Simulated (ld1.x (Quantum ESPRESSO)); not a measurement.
## Pseudopotential generation for Cr (Z = 24): PAW, PBEsol, scalar-relativistic.

The input file (ld1.x (Quantum ESPRESSO) 7.5):

```
&input
   title='Cr', zed=24., rel=1, dft='PBESOL', iswitch=3,
   config='[Ar] 3d5 4s1 4p0',
   nld=3, rlderiv=3.00, eminld=-2.0, emaxld=5.0, deld=0.02
 /
 &inputp
   pseudotype=3, lpaw=.true., tm=.true., lloc=-1, rcloc=1.05,
   nlcc=.true., new_core_ps=.true.,
   which_augfun='PSQ', rmatch_augfun_nc=.true.,
   file_pseudopw='Cr.UPF', file_wfcaegen='ae.wfc', file_wfcncgen='nc.wfc', file_beta='beta', file_chi='chi', file_wfcusgen='us.wfc'
 /
6
4S  1  0   1.00   0.00  2.25  2.75  0.0
4S  1  0   0.00   5.05  2.25  2.75  0.0
4P  2  1   0.00   0.00  1.85  2.55  0.0
4P  2  1   0.00   0.95  1.85  2.55  0.0
3D  3  2   5.00   0.00  1.05  1.30  0.0
3D  3  2   0.00   0.95  1.05  1.30  0.0
 &test
   configts(1)='3d5 4s1 4p0'
 /
```

Command:

```bash
ld1.x < Cr.in > Cr.out
```

The program printed (shortened: banner, matrices, multipoles, cross overlaps and the repeated all-electron block are left out):

```
Program LD1 v.7.5
     --------------------------- All-electron run ----------------------------

     Cr
     scalar relativistic calculation

     atomic number is 24.00
     dft =PBESOL   lsd =0 sic =0 latt =0  beta=0.20 tr2=1.0E-14
     Exchange-correlation= PBESOL
                           (   1   4  10   8   0   0   0)
     mesh =1183 r(mesh) =  99.18097 a.u. xmin = -7.00 dx = 0.01250
     1 Ry =  13.60569312 eV, c = 137.03599908

     n l     nl                  e(Ry)          e(Ha)          e(eV)
     1 0     1S 1( 2.00)      -431.7567      -215.8784     -5874.3496
     2 0     2S 1( 2.00)       -48.9749       -24.4874      -666.3373
     2 1     2P 1( 6.00)       -41.1803       -20.5902      -560.2872
     3 0     3S 1( 2.00)        -5.4221        -2.7110       -73.7710
     3 1     3P 1( 6.00)        -3.3322        -1.6661       -45.3368
     3 2     3D 1( 5.00)        -0.2152        -0.1076        -2.9284
     4 0     4S 1( 1.00)        -0.2951        -0.1476        -4.0155
     4 1     4P 1( 0.00)        -0.0701        -0.0351        -0.9541

     final scf error:  1.2E-15 reached in  32 iterations

     Etot =   -2098.907094 Ry,   -1049.453547 Ha,  -28557.085811 eV

     Ekin =    2119.885858 Ry,    1059.942929 Ha,   28842.516434 eV
     Encl =   -5011.254271 Ry,   -2505.627136 Ha,  -68181.587773 eV
     Eh   =     887.483924 Ry,     443.741962 Ha,   12074.833926 eV
     Exc  =     -95.022605 Ry,     -47.511302 Ha,   -1292.848398 eV

     normalization and overlap integrals

     s(1S/1S) =  1.000000  <r> =   0.0636  <r2> =    0.0054  r(max) =   0.0417
     s(2S/2S) =  1.000000  <r> =   0.2934  <r2> =    0.1017  r(max) =   0.2428
     s(2P/2P) =  1.000000  <r> =   0.2600  <r2> =    0.0832  r(max) =   0.1988
     s(3S/3S) =  1.000000  <r> =   0.9027  <r2> =    0.9420  r(max) =   0.7764
     s(3P/3P) =  1.000000  <r> =   0.9667  <r2> =    1.1055  r(max) =   0.7961
     s(3D/3D) =  1.000000  <r> =   1.5149  <r2> =    3.3146  r(max) =   0.8369
     s(4S/4S) =  1.000000  <r> =   3.4161  <r2> =   13.6160  r(max) =   2.7441
     s(4P/4P) =  1.000000  <r> =   5.1972  <r2> =   32.6634  r(max) =   3.8940

     ------------------------ End of All-electron run ------------------------

     --------------------- Generating PAW atomic setup --------------------

      Generating local potential from pseudized AE potential:
      Matching radius rcloc =   1.0500

      Local pseudo, rcloc= 1.048 Estimated cut-off energy=    22.53 Ry

      Computing core charge for nlcc:

       r > 1.20 : true rho core
      Core charge pseudized with two Bessel functions
      Integrated core pseudo-charge :  10.19
      Wfc-us  4S rcutus= 2.779  Estimated cut-off energy=     5.77 Ry
      Wfc-us  4S rcutus= 2.779  Estimated cut-off energy=     6.23 Ry
      Wfc-us  4P rcutus= 2.578  Estimated cut-off energy=    10.59 Ry
      Wfc-us  4P rcutus= 2.578  Estimated cut-off energy=    11.99 Ry
      Wfc-us  3D rcutus= 1.313  Estimated cut-off energy=    65.90 Ry
      Wfc-us  3D rcutus= 1.313  Estimated cut-off energy=    72.17 Ry

     Required augmentation: PSQ   radius:    2.750000

     Q pseudized with Bessel functions
     Expected ecutrho=     377.4940 due to l1=  2   l2=  2

     Estimated PAW energy = -106.975008 Ryd

     ------------------- End of pseudopotential generation -------------------

     Computing logarithmic derivative in   3.01384
     Computing logarithmic derivative in   3.01384
     Computing the partial wave expansion
     R is outside the sphere for l=    0 j= 0.00
     R is outside the sphere for l=    0 j= 0.00
     R is outside the sphere for l=    1 j= 0.00
     R is outside the sphere for l=    1 j= 0.00
     R is outside the sphere for l=    2 j= 0.00
     R is outside the sphere for l=    2 j= 0.00

     ---------------------- Testing the pseudopotential ----------------------

     Cr
     scalar relativistic calculation

     atomic number is 24.00   valence charge is  6.00
     dft = SLA  PW   PSX  PSC   lsd =0 sic =0 latt =0  beta=0.20 tr2=1.0E-14
     mesh =1183 r(mesh) =  99.18097 xmin = -7.00 dx = 0.01250

     n l     nl             e AE (Ry)        e PS (Ry)    De AE-PS (Ry)
     3 2     3D   1( 5.00)       -0.21523       -0.21525        0.00002
     1 0     4S   1( 1.00)       -0.29513       -0.29514        0.00001
     2 1     4P   1( 0.00)       -0.07013       -0.07014        0.00001

     eps = 2.7E-15  iter =  6

     Etot =   -2098.907094 Ry,   -1049.453547 Ha,  -28557.085811 eV
     Etotps =  -106.975010 Ry,     -53.487505 Ha,   -1455.469164 eV

     Ekin =      48.583578 Ry,      24.291789 Ha,     661.013247 eV
     Encl =     -80.110387 Ry,     -40.055193 Ha,   -1089.957336 eV
     Ehrt =      19.574384 Ry,       9.787192 Ha,     266.323057 eV
     Ecxc =     -95.022585 Ry,     -47.511293 Ha,   -1292.848132 eV
     (Ecc =     -17.536842 Ry,      -8.768421 Ha,    -238.600890 eV)

     ---------------------- End of pseudopotential test ----------------------
```

Note: ghost state, extra bound levels that the all-electron valence spectrum of the same l lacks: p at -31.5 eV (s not tested). A true bound ghost makes a file unfit for plane-wave use. Its overlap operator is not positive definite in a basis up to 400 Ry (lowest eigenvalue s -0.21), so the file is unfit for use: the generalised eigenproblem breaks down once the basis is large enough, and its test numbers describe a broken file.

Generation and configuration tests took about 2.9 s on one core of a shared server CPU.
